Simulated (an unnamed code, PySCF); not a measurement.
Al(Cl)(Me)(SiH3) (CH6AlClSi), SMILES [CH3][Al]([SiH3])[Cl]. Atoms are numbered in the order given.

```xyz
10

Al    -0.0317    -0.2175     0.3733
Cl     1.8301    -0.6062    -0.5705
C     -0.3967    -1.0653     2.0854
H      0.3788    -1.7906     2.3783
H     -1.3700    -1.5864     2.0758
H     -0.4651    -0.3057     2.8850
Si    -1.5230     1.3050    -0.8336
H     -2.8132     1.5362    -0.1075
H     -1.8567     0.7611    -2.1898
H     -0.8723     2.6394    -1.0395
```
Charge 0, spin multiplicity 1.

Geometry optimised at r2SCAN-D4/def2-SVP.

Vertical ionisation energy (IE) and electron affinity (EA) in eV. Rows of orbital energies are one-electron estimates. Where ΔSCF, EOM or ADC give a negative EA the extra electron is unbound and the value depends on the basis.

```tsv
level	IE	EA
−ε(HOMO), −ε(LUMO), B3LYP/def2-TZVP (PySCF)	7.38	1.81
−ε(HOMO), −ε(LUMO), PBE/def2-TZVP (PySCF)	___	___
ΔSCF, PBE0/def2-SVPD (unnamed code), final states of multiplicity 2 and 2	9.49	0.17
ΔSCF, PBE/def2-SVPD (unnamed code), final states of multiplicity 2 and 2	9.19	0.19
```

Q: What belongs in the gaps? (Estimate from the structure and the level; the computed values follow.)

A: 
- −ε(HOMO), −ε(LUMO), PBE/def2-TZVP (PySCF), IE: 6.46
- −ε(HOMO), −ε(LUMO), PBE/def2-TZVP (PySCF), EA: 2.38

Q: What vertical singlet–triplet gap does ΔSCF give with PBE0/def2-SVPD (unnamed code) and with PBE/def2-SVPD (unnamed code)? (The exact figures need the calculation; the answer reports its results.)

A: 4.01 and 3.78 eV (triplet above singlet where positive).
